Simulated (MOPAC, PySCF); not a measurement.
[Mo(CO)5(O(CH3)2)], neutral singlet in the gas phase. 

Cartesian coordinates (Å):
```xyz
20

Mo    -0.0006    -0.0069    -0.0555
O      1.9336     2.0552    -1.5817
C      1.2198     1.3396    -1.0077
O     -2.0821     0.1407    -2.4940
C     -1.3475     0.1180    -1.5923
O     -1.8031    -2.2932     1.2955
C     -1.1695    -1.4362     0.8292
O      2.2087    -0.3728     2.2482
C      1.3954    -0.2121     1.4338
O      1.4423    -2.3084    -1.6272
C      0.9056    -1.4514    -1.0429
C     -1.6538     1.3860     2.3618
O     -1.0164     1.7156     1.1239
C     -1.7397     2.6957     0.3734
H     -2.6181     0.8583     2.1863
H     -0.9672     0.7242     2.9198
H     -1.8380     2.3115     2.9502
H     -1.1163     2.9706    -0.4964
H     -1.9196     3.5956     1.0015
H     -2.7133     2.2884     0.0188
```
Charge 0, multiplicity 1.

All levels are single points at this geometry (BP86-D3(BJ)/def2-SVP); Pople sets use spherical d functions. Orbital energies aren't observables, and empty levels follow the basis.

```tsv
level	HOMO (eV)	LUMO (eV)	gap (eV)	dipole (D)	vertical IE, Delta-SCF (eV)
PBE-D3(BJ)/def2-TZVP in PySCF	-5.55	-3.03	2.52	5.93	–
TPSSh-D3(BJ)/def2-TZVP in PySCF	-5.89	-2.61	3.29	6.15	–
BP86/6-31G* (LANL2DZ on Mo) in PySCF	-5.46	-2.82	2.64	5.70	–
M06-2X/6-31G* (LANL2DZ on Mo) in PySCF	-7.22	-1.00	6.23	5.86	–
PBE/6-31G* (LANL2DZ on Mo) in PySCF	-5.34	-2.71	2.63	5.65	7.81
SVWN5/6-31G* (LANL2DZ on Mo) in PySCF	-5.58	-3.00	2.58	5.73	8.10
HF/6-31G* (LANL2DZ on Mo) in PySCF	-8.30	1.54	9.84	6.47	6.50
AM1 in MOPAC	-7.36	-0.27	7.09	6.40	–
PM7 in MOPAC	-8.91	0.06	8.96	6.73	–
```
